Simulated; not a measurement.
`C[SiH2][BH][ZnH]` + `[F][Ga]([Cl])[Cl]` → `C[SiH2][Ga]([F])[Cl]` + `Cl[BH][ZnH]`  (redistribution)

Calculated with an electronic-structure code (gas phase, PBE0-D4/def2-TZVP geometries, no zero-point term in ΔE). CCSD(T)/CBS adds triple-zeta CCSD(T) − MP2 to the extrapolated MP2 energy (def2 sets, frozen cores). DFT in def2-TZVPP. B3LYP here is the variant with VWN-RPA as its local correlation; programs differ in this. For Ga outer-core shells are correlated without core-valence functions, which leaves a few kJ/mol of doubt a bond. Scalar relativity is left out up to krypton. Each species was taken in one conformer, which may not be the lowest.

(1) Is it downhill or uphill in electronic energy at CCSD(T)/CBS, and by how much? (Estimate.)

(2) What do these levels give: r2SCAN-D4, PBE0-D4, B3LYP-D4, ωB97X-V, ωB97M-V, PBE0, B3LYP, HF/def2-TZVPP, MP2/def2-TZVPP, CCSD/def2-TZVPP, MP2/def2-QZVPP, MP2/CBS(def2)? (An estimate is asked.)

Largest T1 diagnostic among the species: 0.015.

Results:

(1) Computed: Downhill: ΔE = -44.8 kJ/mol.

(2) The program gave: r2SCAN-D4 -44.6, PBE0-D4 -46.8, B3LYP-D4 -49.6, ωB97X-V -41.4, ωB97M-V -46.3, PBE0 -47.4, B3LYP -50.6, HF/def2-TZVPP -23.7, MP2/def2-TZVPP -41.5, CCSD/def2-TZVPP -36.3, MP2/def2-QZVPP -44.9, MP2/CBS(def2) -47.4 kJ/mol.

From PBE to PBE0 (25 % exact exchange), in def2-TZVPP and without D4, ΔE moves by +8.3 kJ/mol. In def2-TZVPP, CCSD(T) changes the Hartree–Fock value by −15.1 kJ/mol (the triples alone add −2.6 kJ/mol) and MP2 changes it by −17.7 kJ/mol.

Wall-clock times of runs on species here (4 to 11 atoms): PBE0-D4/def2-TZVPP single point (4 runs), 2.3 to 6.5 s each on 2 to 4 threads; PBE0-D4/def2-TZVP vibrational analysis (3 runs), 30 s to 2.5 min each on 2 threads, plus one NVIDIA H100 GPU for one of the runs. They ran on AMD EPYC 7R13 or Arm Neoverse V1. The hosts and some GPUs were shared with other jobs. The program was a development build.
